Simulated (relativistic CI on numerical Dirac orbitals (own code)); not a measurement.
## Md⁴⁺: O4,5 absorption edge

Computed with this model: Dirac-Coulomb-Breit CI, separate exchange-only KLI orbitals for each configuration, model QED (radiative potential, 1s self-energy scaled to tabulated hydrogen-like ionisation energies), multiplet model of core-to-valence dipole absorption, unscaled Slater integrals; configurations [Rn] 5f11 → [Xe] 4f14 5d9 5f12 6s2 6p6; 80 K; Lorentzian 1 eV and Gaussian 0.3 eV FWHM. Energies are those of the free ion, without screening or charge transfer. The branching ratio is the share of the lower-energy edge in the whole absorption, uncertain by about 0.02 where the edges overlap. S is read from ⟨S²⟩ = S(S + 1).

Field parameters in Wybourne normalisation; cubic f-shell fields have B⁴₄ = √(5/14) B⁴₀ and B⁶₄ = −√(7/2) B⁶₀. The field is a parameter set, without covalency.

free ion: ground-state S = 1.43, centroid 146.89 eV. Peaks (eV, height): 137.2 (9), 140.5 (52), 141.8 (46), 145.2 (41), 148.5 (57), 152.0 (100).

C2v, B20 = -1790, B22 = 670, B40 = 620, B42 = -1580, B44 = -2570, B60 = 2370, B62 = -340, B64 = -1530, B66 = -1960 cm⁻¹: ground-state S = 1.43, centroid 146.93 eV. Peaks (eV, height): 137.2 (10), 140.5 (56), 141.8 (47), 145.2 (43), 148.5 (60), 152.0 (100).

Oh, B40 = -5850, B60 = 2490 cm⁻¹: ground-state S = 1.44, centroid 146.97 eV. Peaks (eV, height): 137.5 (11), 140.5 (57), 142.0 (48), 145.2 (44), 148.5 (62), 152.2 (100).

Strongest unbroadened transitions for C2v, B20 = -1790, B22 = 670, B40 = 620, B42 = -1580, B44 = -2570, B60 = 2370, B62 = -340, B64 = -1530, B66 = -1960 cm⁻¹:

```csv
Energy (eV),Relative strength
140.42,40.3
140.43,8.9
140.44,16.9
140.50,8.4
141.86,30.2
141.87,13.4
141.99,8.0
145.24,28.7
145.35,8.0
145.44,14.8
148.57,14.3
148.59,47.1
148.60,8.3
152.04,17.8
152.07,9.4
152.08,100.0
152.11,11.8
152.19,14.0
```
